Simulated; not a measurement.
Start from `BC([SiH3])[SiH2]F` and change one atom or group to get `BC([SiH3])Cl`.

PBE0-D4/def2-TZVP geometries, multiplicity 1. Each molecule was computed in one conformer, which needn't be the lowest.

```tsv
property	`BC([SiH3])[SiH2]F`
zero-point energy (PBE0-D4/def2-TZVP) / kJ/mol	219.2
LUMO energy (PBE0/def2-TZVPP) / eV	-1.57
ideal-gas entropy at 298 K and 1 bar (rigid rotor, harmonic PBE0-D4/def2-TZVP) / J/(mol·K)	375
HOMO energy (PBE/def2-TZVPP) / eV	-7.48
LUMO energy (ωB97M-V/def2-TZVPP) / eV	0.31
HOMO energy (PBE0/def2-TZVPP) / eV	-8.79
```

(1) What does the change do to each property? (Best estimate.)

Results:

(1) The calculation gave: 
```csv
property,`BC([SiH3])Cl`,shift
zero-point energy (PBE0-D4/def2-TZVP) / kJ/mol,166.7,-52.5
LUMO energy (PBE0/def2-TZVPP) / eV,-1.80,-0.23
"ideal-gas entropy at 298 K and 1 bar (rigid rotor, harmonic PBE0-D4/def2-TZVP) / J/(mol·K)",331,-44
HOMO energy (PBE/def2-TZVPP) / eV,-6.75,0.73
LUMO energy (ωB97M-V/def2-TZVPP) / eV,0.12,-0.19
HOMO energy (PBE0/def2-TZVPP) / eV,-8.04,0.75
```

With PBE0 the HOMO rises by 0.75 eV and the LUMO falls by 0.23 eV, so the gap narrows by about 0.98 eV. PBE moves the HOMO by 0.73 eV and ωB97M-V by 0.74 eV. The zero-point energy changes by -52.5 kJ/mol with -9 modes.

Positive LUMOs are unbound, so they and the gaps depend on the basis.

Wall-clock times of runs on species here (10 to 13 atoms): PBE0-D4/def2-TZVPP single point (2 runs), 4.1 to 7.5 s each; PBE0-D4/def2-TZVP vibrational analysis (2 runs), 2.9 to 4.4 min each. They ran on 2 to 4 threads of Arm Neoverse V1 or Intel Xeon Platinum 8259CL (where recorded). Some hosts were shared, so the times are rough. The program was a development build.
